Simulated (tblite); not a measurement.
C5H14N2Si2.
Bonds: C1–C2, C2–C3, C2–Si4, Si4–N5, C2–Si6, Si6–C7, C7–C8, C8–N9 (triple). Hydrogens: H10, H11, H12 on C1; H13, H14, H15 on C3; H16, H17 on Si4; H18, H19 on N5; H20, H21 on Si6; H22, H23 on C7.

Structure optimised with GFN2-xTB, isolated species.

List the bond lengths, angles and torsions at this level.

```json
{"bond": "C1–C2, C2–C3", "length (bohr)": "2.894"}
{"bond": "C2–Si4", "length (bohr)": "3.619"}
{"bond": "Si4–N5", "length (bohr)": "3.255"}
{"bond": "C2–Si6", "length (bohr)": "3.606"}
{"bond": "Si6–C7", "length (bohr)": "3.622"}
{"bond": "C7–C8", "length (bohr)": "2.691"}
{"bond": "C8≡N9", "length (bohr)": "2.164"}
{"bond": "C1–H10 and 5 like bonds", "length (bohr)": "2.058"}
{"bond": "Si4–H16, Si4–H17", "length (bohr)": "2.776"}
{"bond": "N5–H18, N5–H19", "length (bohr)": "1.903"}
{"bond": "Si6–H20, Si6–H21", "length (bohr)": "2.775"}
{"bond": "C7–H22, C7–H23", "length (bohr)": "2.059"}
```

Bonds in one row agree within 0.02 bohr and their mean is given. A selection of angles:
```json
{"angle": "C2–C1–H10", "degrees": "110.4"}
{"angle": "C2–C1–H11", "degrees": "111.4"}
{"angle": "H10–C1–H11", "degrees": "107.7"}
{"angle": "C1–C2–C3", "degrees": "108.3"}
{"angle": "C1–C2–Si4", "degrees": "109.6"}
{"angle": "C1–C2–Si6", "degrees": "110.2"}
{"angle": "C3–C2–Si6", "degrees": "107.3"}
{"angle": "Si4–C2–Si6", "degrees": "111.7"}
{"angle": "C2–Si4–N5", "degrees": "107.3"}
{"angle": "C2–Si4–H16", "degrees": "111.9"}
{"angle": "C2–Si4–H17", "degrees": "108.2"}
{"angle": "N5–Si4–H16", "degrees": "103.7"}
{"angle": "N5–Si4–H17", "degrees": "115.7"}
{"angle": "H16–Si4–H17", "degrees": "110.0"}
{"angle": "Si4–N5–H18", "degrees": "119.2"}
{"angle": "Si4–N5–H19", "degrees": "118.1"}
{"angle": "H18–N5–H19", "degrees": "109.5"}
{"angle": "C2–Si6–C7", "degrees": "110.0"}
{"angle": "C2–Si6–H20", "degrees": "111.0"}
{"angle": "C2–Si6–H21", "degrees": "110.2"}
{"angle": "C7–Si6–H20", "degrees": "108.1"}
{"angle": "H20–Si6–H21", "degrees": "109.6"}
{"angle": "Si6–C7–C8", "degrees": "109.5"}
{"angle": "Si6–C7–H22", "degrees": "110.4"}
{"angle": "Si6–C7–H23", "degrees": "110.9"}
{"angle": "C8–C7–H22", "degrees": "108.8"}
{"angle": "H22–C7–H23", "degrees": "108.4"}
{"angle": "C7–C8–N9", "degrees": "178.5"}
```

Torsions: C1–C2–Si4–N5 56° (synclinal); C1–C2–Si6–C7 65° (synclinal); C2–Si6–C7–C8 178° (antiperiplanar). The mirror-image conformer, all signs reversed, is as good.

Of the pairs four or more bonds apart, Si4···H22 is among the closest relative to their van der Waals radii: 3.26 Å, 99 % of the sum of Bondi's values. N5 (silicon-bound nitrogen) is pyramidal (angles 119.2°, 118.1° and 109.5°, sum 346.8°, 0.25 Å off the plane of its three neighbours). Si6 (SiH2 silicon) is tetrahedral (angles from 107.8° to 111.0°). The C–C distances run from 1.424 Å (C7–C8, drawn single) to 1.532 Å (C1–C2, drawn single), a spread of 0.108 Å. Si4 (SiH2 silicon) is distorted tetrahedral (angles from 103.7° to 115.7°).

Point group: C1 (no symmetry element, even within 0.4 Å). Its GFN2-xTB frequencies are all real (lowest 29 cm⁻¹). The numbers are those of one conformer (C1–C2–Si4–N5 56°, C2–Si4–N5–H 51° and -172°, C1–C2–Si6–C7 65°, C2–Si6–C7–C8 178°). 3 starts were optimised and ended at 0.00, 0.90 and 1.68 kcal/mol (GFN2-xTB); the lowest of these is shown.

The numbers are calculated, not measured.

Wall time of the runs with 23 atoms in the input: GFN2-xTB harmonic vibrations run, 2.1 s; GFN2-xTB geometry optimisation, 2.5 s. They ran on one thread of Arm Neoverse N1. The times give a sense of scale, and aren't a controlled comparison. The hosts were shared with other jobs.
